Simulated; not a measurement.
PBE against PBE0 for C2H10OSi2 (SMILES COC[SiH2][SiH3]), multiplicity 1. Each level is taken at its own relaxed geometries (where no basis is named, def2-TZVP; DFT functionals carry a dispersion term only where D3 is named).

The structure compared is the lowest at PBE0 among those that both levels reach and that pass the checks made (modes over 15 cm⁻¹, clear bonding, no singlet with degenerate open orbitals and, where defined, T1 under 0.022 for singlets or 0.03 for open shells and <S²> within 0.1 of the pure value). Its geometry at PBE0:

```xyz
15

C      2.4768    -0.3895    -0.4520
O      1.2072     0.1795    -0.2731
C      0.5232    -0.3559     0.8348
Si    -1.1584     0.5058     0.9872
Si    -2.3204     0.4196    -1.0436
H      3.1216    -0.2107     0.4195
H      2.4093    -1.4737    -0.6174
H      2.9265     0.0771    -1.3290
H      1.1021    -0.2165     1.7621
H      0.3722    -1.4415     0.7186
H     -0.9708     1.9202     1.4128
H     -1.9316    -0.1978     2.0505
H     -2.3818    -0.9843    -1.5362
H     -1.6612     1.2597    -2.0768
H     -3.7146     0.9079    -0.8575
```
Charge 0, spin multiplicity 1.

```
quantity                                                                                                                  PBE   PBE0  PBE − PBE0
----------------------------------------------------------------------------------------------------------------------  -----  -----  ----------
COC[SiH2][SiH3] (C1) above COC[SiH2][SiH3] (C1) [another conformation, C–O–C–Si torsions 84° against 179°] (kcal/mol)     1.7    2.1        -0.4
COC[SiH2][SiH3] (C1) above COC[SiH2][SiH3] (C1) [another conformation, C–O–C–Si torsions 71° against 179°] (kcal/mol)     1.3    1.5        -0.3
COC[SiH2][SiH3] (C1) above COC[SiH2][SiH3] (C1) [another conformation, O–C–Si–Si torsions 176° against 52°] (kcal/mol)    1.3    1.7        -0.4
COC[SiH2][SiH3] (Cs) above COC[SiH2][SiH3] (C1) [another conformation, O–C–Si–Si torsions 180° against 52°] (kcal/mol)    0.3    0.4        -0.1
mean C–H bond (Å)                                                                                                       1.106  1.098      +0.008
mean C–Si bond (Å)                                                                                                      1.908  1.896      +0.012
mean O–C bond (Å)                                                                                                       1.422  1.405      +0.017
mean Si–H bond (Å)                                                                                                      1.498  1.489      +0.009
mean Si–Si bond (Å)                                                                                                     2.349  2.341      +0.008
highest mode (cm⁻¹)                                                                                                      3050   3136         -85
harmonic zero-point energy (kcal/mol)                                                                                   67.63  69.98       -2.35
```

Energy differences are electronic, without zero-point terms. The ab initio and DFT runs are restricted. Only some starts were tried; other isomers or loose complexes may lie lower. Modes are matched by rank, not by symmetry. 

PBE0 is itself an approximate functional, so these are differences between two approximations. Differences are taken before rounding.
Bonds are judged by distance (1.2 times the sum of covalent radii, 1.32 for bridging hydrogen, 1.5 where pieces are held stiffly; atoms across a flat four-ring of two O, N, S or halogen bridges, and doubly bridged s-block atoms, are not joined).
